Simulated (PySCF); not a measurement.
Species: BrFGeH₂.
Z-matrix (Å and degrees, PBE0-D3(BJ)/def2-SVP geometry), rows numbered from 1:
```
F 
Ge  1  1.7349
Br  2  2.2903  1  107.46
H   2  1.5304  1  107.01  3   116.94
H   2  1.5304  1  107.01  3  -116.90
```

All values: PBE0/pcSseg-1 (PySCF, non-relativistic), on one gas-phase PBE0-D3(BJ)/def2-SVP geometry that isn't relaxed in the solvent. The solvent is an IEF-PCM continuum (cavity from Bondi-type radii × 1.2). Only the electrostatic response of the medium enters. Spin–orbit coupling is left out although an atom past zinc is present.

```json
{"run": "gas", "E − E(gas) (kcal/mol)": "0.00", "HOMO (eV)": "-8.69", "HOMO–LUMO gap (eV)": "8.07", "dipole (D)": "2.25"}
{"run": "P", "E − E(gas) (kcal/mol)": "-3.24", "HOMO (eV)": "-8.62", "HOMO–LUMO gap (eV)": "8.22", "dipole (D)": "2.86"}
{"run": "Q", "E − E(gas) (kcal/mol)": "-2.71", "HOMO (eV)": "-8.62", "HOMO–LUMO gap (eV)": "8.20", "dipole (D)": "2.75"}
```

Task: The runs were made in acetonitrile and tetrahydrofuran. Which run belongs to which solvent?

Result: P = acetonitrile, Q = tetrahydrofuran. The dielectric constants are 7.426 (tetrahydrofuran), 35.69 (acetonitrile), and the energy falls further as ε rises. In this model the ground state sees the solvent through ε alone.

Task: How constant is the ratio of the lowering to (ε − 1)/(2ε + 1)?

Result: 
```json
{"solvent": "tetrahydrofuran", "(ε − 1)/(2ε + 1)": "0.405", "E − E(gas) (kcal/mol)": "-2.71", "ratio (kcal/mol)": "-6.7", "polarisation term (kcal/mol)": "-3.09"}
{"solvent": "acetonitrile", "(ε − 1)/(2ε + 1)": "0.479", "E − E(gas) (kcal/mol)": "-3.24", "ratio (kcal/mol)": "-6.8", "polarisation term (kcal/mol)": "-3.81"}
```

The ratio changes by +1.4 % in size from tetrahydrofuran to acetonitrile. The polarisation term is half the interaction of the solute with the induced surface charges.

Cost: 3 timed runs behind this (PBE0/pcSseg-1 NMR shielding; inputs of 5 atoms) took 5.4 to 6.8 s of wall time each, on one thread of Arm Neoverse V2. The hosts were shared with other jobs, which can slow a run.
